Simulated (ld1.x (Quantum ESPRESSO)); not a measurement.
**What one change does to a pseudopotential (polonium, TM)**

| Property | Result |
| --- | --- |
| Element | Po |
| Generator | ld1.x (Quantum ESPRESSO) 7.5 |
| Type | norm-conserving Troullier–Martins (Kleinman–Bylander form) |
| Functional | LDA (PZ) |
| Relativity | scalar-relativistic |
| Frozen core | [Xe] 4f14 |
| Valence charge | 16 |
| Reference configuration | 5d10 6s2 6p2 (charge +2) |
| Partial waves | 6s (bound): rc 1.50 bohr; 6p (bound): rc 1.60 bohr; 5d (bound): rc 1.00 bohr |
| Local potential | the d channel |
| Core correction | Bessel-smoothed model core, default radius (core density twice the valence density) |

Change: wave 6p (bound): rc 1.60 bohr becomes 6p (bound): rc 2.12 bohr.

Cutoffs: the cutoffs (Ry, on a coarse ladder) from which the occupation-weighted sum of valence levels, in a spherical-Bessel basis at the reference potential, stays within 10 and 1 mRy of its value at 400 Ry; they do not see the model core or the augmentation charge, which bear on the density cutoff. Errors are all-electron minus pseudo energies relative to the spin-unpolarised reference configuration.

What does the change do?

The potential gets neither clearly harder nor softer (140 Ry and 260 Ry → 140 Ry and 260 Ry); both files keep a bound ghost (p, s); of the 9 tests that both files solve, the error grows in 2 and shrinks in 7 by more than 15 % and 0.3 meV (median size 63.5 → 5.6 meV).

```tsv
quantity	base	changed
cutoff, loose	140 Ry	140 Ry
cutoff, tight	260 Ry	260 Ry
loose cutoff by channel (10 mRy a level)	s 40 Ry, p 80 Ry, d 50 Ry	s 40 Ry, p 10 Ry, d 50 Ry
bound ghosts	s, p	s, p
error for 5d10 6s2 6p4, meV [ΔE -26.72 eV]	-101	+2.2
error for 5d10 6s2 6p3, meV [ΔE -17.28 eV]	-18	+5.6
error for 5d10 6s2 6p1, meV [ΔE 25.87 eV]	-26	-14
error for 5d10 6s1 6p5, meV [ΔE -15.16 eV]	-63	-9.3
error for 5d10 6s2 6p3.5, meV [ΔE -22.93 eV]	-51	+5.1
error for 5d10 6s2 6p4.3, meV [ΔE -28.16 eV]	-135	+0.1
error for 5d9 6s2 6p5, meV [ΔE 2.57 eV]	-192	-331
error for 5d10 6s2 6p2 (spin-polarised), meV [ΔE -0.63 eV]	-2.3	+7.1
error for 5d10 6s2 6p4 (spin-polarised), meV [ΔE -27.16 eV]	-122	+4.5
```

 A true bound ghost makes a file unfit for plane-wave use even where its test errors are small: the radial tests pick states by their node count and pass the ghost by.

Time and hardware: of two timed runs behind this, the shorter took 1.7 s of wall time and the longer 1.8 s, on one thread (processor not recorded).
